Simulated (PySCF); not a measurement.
Radial density of Po⁺ (polonium, charge +1)

wB97X-V, [Xe] 4f14 5d10 6s2 6p3, high-spin 4S determinant. All numbers are calculated (PySCF 2.14, scalar relativity through the core potential, in def2-QZVPPD with the def2 core potential (60 electrons)). This is the valence pseudo-density: the core potential removes the inner electrons and smooths the orbitals near the nucleus.

```
r (bohr)  4πr²ρ (e/bohr)  4πr²(ρα − ρβ)
 0.00480       2.184e-05         0.0000
 0.00807       5.389e-05         0.0000
  0.0136       0.0001161         0.0000
  0.0228       0.0002174         0.0000
  0.0384       0.0003183         0.0000
  0.0646       0.0004069         0.0000
   0.109        0.001008         0.0000
   0.183        0.009319         0.0002
   0.307          0.2233         0.0045
   0.517           6.226         0.1303
   0.870           23.08         0.1434
    1.46           8.994         0.5045
    2.46           2.639         1.5055
    4.14          0.3073         0.2691
    6.96        0.003059         0.0030
```

Energies and moments cover only the electrons outside the core potential. Spin-orbit coupling, which splits the p, d and f shells strongly at this Z, is absent. Spin-orbit coupling is strong in this species (close to jj coupling), so the high-spin LS determinant is a model state, not a physical level.
